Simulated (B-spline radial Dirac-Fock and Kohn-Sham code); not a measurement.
## How the levels of radium move as electrons are removed

Method: Dirac-Fock (average of configuration) total-energy differences with a finite nucleus, the Breit interaction including its frequency dependence, and self-energy and vacuum-polarisation corrections. Computed with a radial atomic solver. Each ion is free and in its tabulated ground configuration. Correlation energy is missing from these numbers.

Reference: Ra²⁵⁺, [Kr] 4d10 4f14 5s2 5p1, with L2 (2p1/2) 19155.0 eV, L3 (2p3/2) 16113.3 eV, M2 (3p1/2) 5140.9 eV, N1 (4s) 1843.3 eV, N3 (4p3/2) 1508.8 eV, Kα1 (K-L3) 88476.8 eV, Kβ1 (K-M3) 100149.8 eV, Lα1 (L3-M5) 12354.0 eV. Shifts from it, in eV (a dash: the subshell is empty, belongs to an open shell averaged over j, or its hole state is left out as unreliable):

| ion | configuration | L2 (2p1/2) | L3 (2p3/2) | M2 (3p1/2) | N1 (4s) | N3 (4p3/2) | Kα1 | Kβ1 | Lα1 |
| --- | --- | --- | --- | --- | --- | --- | --- | --- | --- |
| Ra²⁶⁺ | [Kr] 4d10 4f14 5s2 | +42.8 | +42.4 | +40.5 | +38.1 | +37.7 | +2.33 | +4.53 | +1.81 |
| Ra²⁷⁺ | [Kr] 4d10 4f14 5s1 | +88.2 | +87.5 | +83.6 | – | +77.8 | +4.11 | +8.44 | +3.61 |
| Ra²⁸⁺ | [Kr] 4d10 4f14 | +134.2 | +133.2 | +127.3 | +118.1 | +118.3 | +6.96 | +13.51 | +5.48 |
| Ra²⁹⁺ | [Kr] 4d10 4f13 | +200.3 | +199.5 | +194.3 | +176.6 | +174.8 | +5.61 | +11.89 | +5.12 |
| Ra³⁰⁺ | [Kr] 4d10 4f12 | +267.9 | +267.4 | +262.7 | +236.1 | +232.1 | +4.20 | +10.32 | +4.83 |
| Ra³¹⁺ | [Kr] 4d10 4f11 | +337.0 | +336.9 | +332.6 | +296.5 | +290.2 | +2.74 | +8.79 | +4.63 |
| Ra³²⁺ | [Kr] 4d10 4f10 | ? | ? | ? | ? | ? | ? | ? | ? |

Question: Give the missing shifts for Ra³²⁺.

Answer: L2 (2p1/2) +407.7, L3 (2p3/2) +407.8, M2 (3p1/2) +404.0, N1 (4s) +357.9, N3 (4p3/2) +349.3, Kα1 +1.22, Kβ1 +7.33, Lα1 +4.51 (eV).

Over this range L2 (2p1/2) moves by +407.7 eV and Kα1 by +1.2 eV: a line is a difference of two levels that shift in the same direction.
